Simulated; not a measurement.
BeMe(SeMe) (C2H6BeSe), relaxed as a singlet with RKS r2SCAN-D4/def2-SVP, starting from the GFN2-xTB geometry. Force threshold 0.02 eV/Å.

Start:

```xyz
10

Be    0.1970   -0.8775    0.0503
C     1.1844   -1.7690   -1.0435
H     2.2489   -1.5446   -0.9881
H     0.9282   -1.6234   -2.0923
H     1.1255   -2.8473   -0.8968
Se   -1.0338   -0.0025    1.3818
C    -1.1422    1.9153    0.9468
H    -0.1798    2.3771    1.1433
H    -1.9050    2.3399    1.5936
H    -1.4232    2.0319   -0.0952
```

| step | energy (eV) | largest force component (eV/Å) | SCF passes |
| --- | --- | --- | --- |
| 1 | -67911.9543 | 1.088 | 26 |
| 2 | -67912.0308 | 0.308 | 28 |
| 3 | -67912.0420 | 0.101 | 28 |
| 4 | -67912.0468 | 0.075 | 29 |
| 5 | -67912.0494 | 0.059 | 29 |
| 6 | -67912.0497 | 0.030 | 30 |
| 7 | -67912.0498 | 0.005 | 30 |

Force components are those of the run's own axes.

End:

```xyz
10

Be    0.0976   -0.9366    0.1441
C     1.1173   -1.6333   -0.9883
H     2.1686   -1.3121   -0.8755
H     0.8227   -1.4001   -2.0278
H     1.1204   -2.7366   -0.9103
Se   -1.1517   -0.0982    1.5217
C    -1.0448    1.7677    0.8602
H    -0.0316    2.1684    0.9880
H    -1.7427    2.3473    1.4777
H    -1.3558    1.8334   -0.1898
```

By distances, no bond broke or formed. The bond that changes most is Be1–C2, from 1.72 to 1.68 Å (atoms count from 1).

No frequencies were taken in this run, so the end may be a saddle point.

It took 20 s on 4 threads of AMD EPYC 7R43 on a shared host.
